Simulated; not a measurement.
Reaction (ligand exchange at the In–C bond): `C[CH2][In]([NH2])[NH2]` + NH₃ → `[NH2][In]([NH2])[NH2]` + `CC`

Gas-phase electronic energies from the program, PBE0-D4/def2-TZVP geometries. CBS: MP2 limit from def2 TZ/QZ plus the TZ coupled-cluster correction, frozen cores. This one scheme is used for every species. DFT in def2-TZVPP. B3LYP here is the variant with VWN-RPA as its local correlation; programs differ in this. HSE06 is defined as in plane-wave codes. Elements past krypton have def2 core potentials. For In outer-core shells are correlated without core-valence functions, which leaves a few kJ/mol of doubt a bond. Each species was taken in one conformer, which may not be the lowest.

`C[CH2][In]([NH2])[NH2]`:

Cartesian coordinates in Å:
```
C -1.032 1.307 -1.474
C -0.118 0.089 -1.438
In 0.426 -0.535 0.549
N 1.814 -1.933 1.030
N -0.443 0.281 2.191
H -1.970 1.127 -0.943
H -1.290 1.585 -2.501
H -0.565 2.181 -1.012
H -0.589 -0.767 -1.928
H 0.811 0.278 -1.984
H 2.050 -2.642 0.353
H 1.769 -2.354 1.946
H 0.014 0.196 3.086
H -0.877 1.189 2.124
```

NH₃:

Z-matrix (Å, degrees):
```
N
H 1 1.013
H 1 1.013 2 107.1
H 1 1.013 2 107.1 3 -114.5
```

`[NH2][In]([NH2])[NH2]`:

```xyz
10

N    -0.544    1.864   -0.590
In    0.009    0.012    0.014
N    -1.336   -1.182    0.948
N     1.933   -0.595   -0.163
H    -1.529    1.997   -0.774
H    -0.020    2.266   -1.354
H    -0.956   -1.857    1.596
H    -2.110   -0.712    1.398
H     2.088   -1.593   -0.150
H     2.464   -0.199   -0.925
```

`CC`:

Z-matrix (Å, degrees):
```
C
C 1 1.519
H 1 1.093 2 111.4
H 1 1.093 2 111.4 3 120.0
H 1 1.093 2 111.4 3 -120.0
H 2 1.093 1 111.4 3 180.0
H 2 1.093 1 111.4 3 -60.0
H 2 1.093 1 111.4 3 60.0
```

```
             level  ΔE (kJ/mol)  difference from CCSD(T)/CBS
       LDA (SPW92)        -24.0                          4.7
         revPBE-D4        -26.4                          2.3
           BLYP-D4        -29.0                         -0.3
         r2SCAN-D4        -29.9                         -1.2
            B97M-V        -32.7                         -4.0
           PBE0-D4        -26.7                          2.0
          B3LYP-D4        -29.6                         -0.9
        r2SCANh-D4        -29.6                         -0.9
        r2SCAN0-D4        -29.4                         -0.7
          HSE06-D4        -26.7                          2.0
          BHLYP-D4        -31.6                         -2.9
      CAM-B3LYP-D4        -32.5                         -3.8
           ωB97X-V        -31.6                         -2.9
           ωB97M-V        -28.6                          0.1
            B2PLYP        -33.2                         -4.5
          PBE-QIDH        -29.7                         -1.0
               PBE        -28.6                          0.1
            revPBE        -30.3                         -1.6
              BLYP        -34.3                         -5.6
            r2SCAN        -30.9                         -2.2
             B3LYP        -34.2                         -5.5
           r2SCAN0        -30.6                         -1.9
             HSE06        -29.4                         -0.7
             BHLYP        -36.3                         -7.6
           LC-ωPBE        -33.8                         -5.1
RPA@PBE/def2-TZVPP        -28.3                          0.4
       HF/def2-SVP        -38.5                         -9.8
      MP2/def2-SVP        -33.8                         -5.1
     CCSD/def2-SVP        -33.2                         -4.5
  CCSD(T)/def2-SVP        -32.1                         -3.4
     HF/def2-TZVPP        -42.7                        -14.0
    MP2/def2-TZVPP        -27.0                          1.7
   CCSD/def2-TZVPP        -29.7                         -1.0
CCSD(T)/def2-TZVPP        -28.4                          0.3
     HF/def2-QZVPP        -42.7                        -14.0
    MP2/def2-QZVPP        -27.2                          1.5
SCS-MP2/def2-QZVPP        -31.2                         -2.5
      HF/CBS(def2)        -42.7                        -14.0
     MP2/CBS(def2)        -27.4                          1.3
    CCSD/CBS(def2)        -30.0                         -1.3
       CCSD(T)/CBS        -28.7                            0
```

Largest T1 diagnostic among the species: 0.014.

In def2-TZVPP, CCSD(T) changes the Hartree–Fock value by +14.3 kJ/mol (the triples alone add +1.3 kJ/mol) and MP2 changes it by +15.7 kJ/mol. At CCSD(T), def2-SVP lies −3.4 kJ/mol from the extrapolated value and def2-TZVPP +0.3 kJ/mol.

CCSD(T)/CBS has its own doubt, a few kJ/mol and more with outer-core shells, so smaller differences from it don't rank the levels.

Wall times of runs on species here (4 to 14 atoms): revPBE-D4/def2-TZVPP single point (4 runs), 0.56 to 2.9 s each on 2 to 4 threads; BHLYP-D4/def2-TZVPP single point (4 runs), 0.65 to 4.6 s each on 2 to 4 threads; B3LYP-D4/def2-TZVPP single point (4 runs), 0.83 to 7.5 s each on 2 to 4 threads; CCSD(T)/def2-SVP single point (4 runs), 0.5 to 19 s each on 2 to 4 threads; PBE0-D4/def2-TZVP relaxation (4 runs), 2.4 to 89 s each on 2 to 4 threads; CCSD(T)/def2-QZVPP single point (2 runs), 10 s to 4.8 min each on 2 threads. They ran on various AMD EPYC, Arm Neoverse and Intel Xeon processors (where recorded). Some hosts were shared, so the times are rough. The program was a development build.
